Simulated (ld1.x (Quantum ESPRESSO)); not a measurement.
PBEsol PAW dataset for Er, scalar-relativistic all-electron reference.

```json
{
 "Element": "Er (Z = 68)",
 "Generator": "ld1.x (Quantum ESPRESSO) 7.5",
 "Type": "PAW",
 "Functional": "PBEsol",
 "Relativity": "scalar-relativistic",
 "Frozen core": "[Kr] 4d10",
 "Valence charge": "22",
 "Reference configuration": "4f11 5s2 5p6 5d0 6s0 6p0 (charge +3)",
 "Partial waves": "5s (bound): rcut 1.85, rcutus 2.05 bohr; 6s (bound, empty): rcut 1.85, rcutus 2.05 bohr; 5p (bound): rcut 1.85, rcutus 2.40 bohr; 6p (bound, empty): rcut 1.85, rcutus 2.40 bohr; 5d (bound, empty): rcut 2.80, rcutus 3.25 bohr; 5d channel at -0.55 Ry: rcut 2.80, rcutus 3.25 bohr; 4f (bound): rcut 0.90, rcutus 1.15 bohr; 4f channel at -0.75 Ry: rcut 0.90, rcutus 1.15 bohr",
 "Local potential": "all-electron potential smoothed inside 1.30 bohr (lloc = -1)",
 "Core correction": "Bessel-smoothed model core, default radius (core density twice the valence density)",
 "Augmentation charge": "PSQ, radius 0.90 bohr"
}
```

What the tests gave:

| Item | Value |
| --- | --- |
| Ghost test | ghost state, extra bound levels that the all-electron valence spectrum of the same l lacks: s at -73.9 eV (p not tested); a true bound ghost makes a file unfit for plane-wave use (spherical-Bessel basis up to 400 Ry, 20 bohr box) |
| Configuration tests | test run stopped at test 1 of 7 (negative rho) |
| Lowest eigenvalue of the overlap operator | -0.29 (p channel); it is negative, so in a basis up to 400 Ry S is not positive definite and the file is unfit for use |
| Density cutoff estimated by the generator | 702 Ry |

Note: ghost state, extra bound levels that the all-electron valence spectrum of the same l lacks: s at -73.9 eV (p not tested). A true bound ghost makes a file unfit for plane-wave use. Its overlap operator is not positive definite in a basis up to 400 Ry (lowest eigenvalue p -0.29), so the file is unfit for use: the generalised eigenproblem breaks down once the basis is large enough, and its test numbers describe a broken file.

Generation and tests took about 1.5 s on one core of a shared server CPU.
